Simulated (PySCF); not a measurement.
C₆H₈F₄.
Atom-mapped SMILES: `[F:1][CH:2]([F:3])[C@H:4]1[C@H:5]([F:6])[CH2:7][CH2:8][C@@H:9]1[F:10]` (hydrogens: H11 on C2; H12 on C4; H13 on C5; H14, H15 on C7; H16, H17 on C8; H18 on C9)

Method: PySCF 2.14.0, density-fitted response routines, TDDFT B3LYP/def2-SVPD, vertical, gas phase, core orbitals frozen in the response. Geometry: PBE0-D3(BJ)/def2-SVP, one conformer, isolated molecule.

**Question.** Predict the UV-vis stick spectrum at this level.

**Answer.** 

```json
{"state": "S1", "E (eV)": "8.57", "λ (nm)": "144.7", "ν̃ (cm⁻¹)": "69090", "f": "0.012", "main configurations (H = HOMO, L = LUMO)": "H→L (96%)"}
{"state": "S2", "E (eV)": "8.72", "λ (nm)": "142.2", "ν̃ (cm⁻¹)": "70340", "f": "0.0048", "main configurations (H = HOMO, L = LUMO)": "H-1→L (89%)"}
{"state": "S3", "E (eV)": "8.82", "λ (nm)": "140.5", "ν̃ (cm⁻¹)": "71160", "f": "0.012", "main configurations (H = HOMO, L = LUMO)": "H→L+1 (51%), H→L+2 (40%)"}
{"state": "S4", "E (eV)": "8.88", "λ (nm)": "139.6", "ν̃ (cm⁻¹)": "71620", "f": "0.018", "main configurations (H = HOMO, L = LUMO)": "H-2→L (53%), H→L+2 (16%), H-1→L+1 (10%)"}
{"state": "S5", "E (eV)": "8.91", "λ (nm)": "139.1", "ν̃ (cm⁻¹)": "71890", "f": "0.016", "main configurations (H = HOMO, L = LUMO)": "H→L+1 (34%), H→L+2 (30%), H-2→L (22%)"}
{"state": "S6", "E (eV)": "8.99", "λ (nm)": "137.9", "ν̃ (cm⁻¹)": "72500", "f": "0.0032", "main configurations (H = HOMO, L = LUMO)": "H-1→L+1 (35%), H-1→L+2 (32%), H-2→L (15%)"}
{"state": "S7", "E (eV)": "9.05", "λ (nm)": "137.0", "ν̃ (cm⁻¹)": "72970", "f": "0.012", "main configurations (H = HOMO, L = LUMO)": "H-3→L (28%), H-1→L+2 (27%), H-1→L+1 (26%)"}
{"state": "S8", "E (eV)": "9.15", "λ (nm)": "135.5", "ν̃ (cm⁻¹)": "73790", "f": "0.0067", "main configurations (H = HOMO, L = LUMO)": "H-3→L (41%), H-1→L+2 (19%), H-1→L+1 (15%)"}
{"state": "S9", "E (eV)": "9.23", "λ (nm)": "134.4", "ν̃ (cm⁻¹)": "74420", "f": "0.012", "main configurations (H = HOMO, L = LUMO)": "H-2→L+2 (37%), H-2→L+1 (36%)"}
{"state": "S10", "E (eV)": "9.29", "λ (nm)": "133.4", "ν̃ (cm⁻¹)": "74930", "f": "0.028", "main configurations (H = HOMO, L = LUMO)": "H→L+3 (68%), H-3→L (12%), H-2→L+2 (9%)"}
```

Triplets (Tamm–Dancoff): T1 8.37 eV, H→L (76%), H→L+2 (10%); T2 8.57 eV, H-1→L (56%), H→L+1 (17%); T3 8.59 eV, H→L+2 (49%), H-1→L (14%), H→L (10%); T4 8.66 eV, H-2→L (29%), H-1→L+1 (14%), H→L+2 (13%).

The lowest singlet comes at 145 nm (826 kJ/mol) in the vacuum ultraviolet; it is weak; its leading configuration is HOMO→LUMO (96%). The most intense listed level is S10 at 9.29 eV (133 nm, f = 0.028), 0.73 eV above S1. It is the last of those listed, so stronger ones may follow. Löwdin shares by element: HOMO fluorine 31% or more, carbon 26% or more (atoms not listed hold the other 43%); LUMO hydrogen 31% or more, carbon 10% or more (atoms not listed hold the other 59%). Weighted by f, the mean energy of these states is 9.00 eV. Of the 10 states listed, 7 reach f = 0.01 and none stays under 0.0005. The oscillator strengths of these states sum to 0.124; summed over the whole spectrum of an exact calculation they would give the number of electrons, 80 (Thomas–Reiche–Kuhn). The vertical ionisation energy (ΔSCF) is 11.22 eV, 1.93 eV above S10. Singlets were solved by full linear response, triplets in the Tamm–Dancoff approximation.

Time and hardware: the TDDFT B3LYP/def2-SVPD run behind this (18 atoms in its input) took 6.6 min of wall time on one thread of Intel Xeon 6975P-C, with a peak memory of 1.1 GiB. The host was shared, so the time is rough.
